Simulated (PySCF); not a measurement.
**How methods differ on the ionisation energy of Cm⁸²⁺**

Cm⁸²⁺ [Ne] 3s2 3p2 (3P) → Cm⁸³⁺ [Ne] 3s2 3p1 (2P), as a difference of total energies. Computed with PySCF 2.14 in an even-tempered Gaussian basis (16 s from 30 bohr⁻², ratio 2.5; 13 p from 39 bohr⁻², ratio 2.5; 4 d from 150 bohr⁻², ratio 2.7; 4 f from 220 bohr⁻², ratio 2.7), with the spin-free X2C one-electron Hamiltonian (Gaussian nucleus). Correlated levels: outer shells: 1s2 frozen; virtual orbitals above 40 to 60 times the deepest correlated orbital energy dropped. The calculations carry no spin-orbit coupling.

```json
{"method": "UHF", "ionisation energy (eV)": "11847.2"}
{"method": "MP2 (outer shells)", "ionisation energy (eV)": "11848.0"}
{"method": "SCS-MP2 (outer shells)", "ionisation energy (eV)": "11847.8"}
{"method": "CCSD (outer shells)", "ionisation energy (eV)": "11848.0"}
{"method": "CCSD(T) (outer shells)", "ionisation energy (eV)": "11848.0"}
```

Spin-orbit coupling is strong in these open shells (close to jj coupling). The scalar numbers leave it out and a first-order estimate fails, so it can dominate the gap to the real levels.

Breit and QED terms and the two-electron picture change are absent.

For comparison: 12740 ± 170 eV (theoretical estimate listed by NIST; NIST Atomic Spectra Database, ionization energies).
